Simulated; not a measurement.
Reactions of `[CH3][Ge]([F])([F])[C]#N`.

Isolated molecules relaxed with PBE0-D4/def2-TZVP; ΔE leaves out vibrations. CCSD(T)/CBS is the MP2 limit (def2-TZVPP, def2-QZVPP) plus CCSD(T) − MP2 in def2-TZVPP, frozen cores. This one scheme is used for every species. Functionals use def2-TZVPP. For Ge, Mg outer-core shells are correlated without core-valence functions, which leaves a few kJ/mol of doubt a bond. Scalar relativity is left out up to krypton. One conformer a species, not always the lowest.

```json
{"reaction": "`[CH3][Ge]([F])([F])[C]#N` + H₂O → `N#CO` + `[CH3][GeH]([F])[F]`", "PBE0-D4 (kJ/mol)": "83"}
{"reaction": "`[CH3][Ge]([F])([F])[C]#N` + `C[S][Mg][SH]` → `C[S][Mg][S]C` + `N#[C][GeH]([F])[F]`", "PBE0-D4 (kJ/mol)": "88"}
{"reaction": "`[CH3][Ge]([F])([F])[C]#N` + `O=C(O)O` → `COC(=O)O` + `N#[C][GeH]([F])[F]`", "PBE0-D4 (kJ/mol)": "101"}
{"reaction": "`[CH3][Ge]([F])([F])[C]#N` + `[SiH3]S` → `N#CS[SiH3]` + `[CH3][GeH]([F])[F]`", "PBE0-D4 (kJ/mol)": "38"}
```

Problem. Give the CCSD(T)/CBS values in the same order. (Best estimate.)

Solution. The program gave: 108, 91, 102, 49 kJ/mol.

Largest T1 diagnostic: 0.014, for `O=C(O)O`.

Wall-clock times of runs on species here (3 to 11 atoms): PBE0-D4/def2-TZVPP single point (11 runs), 0.2 to 7 s each; PBE0-D4/def2-TZVP vibrational analysis (9 runs), 0.8 s to 3.1 min each. They ran on 2 to 4 threads of various AMD EPYC, Arm Neoverse and Intel Xeon processors (where recorded). Some hosts were shared with other jobs. The program was a development build.
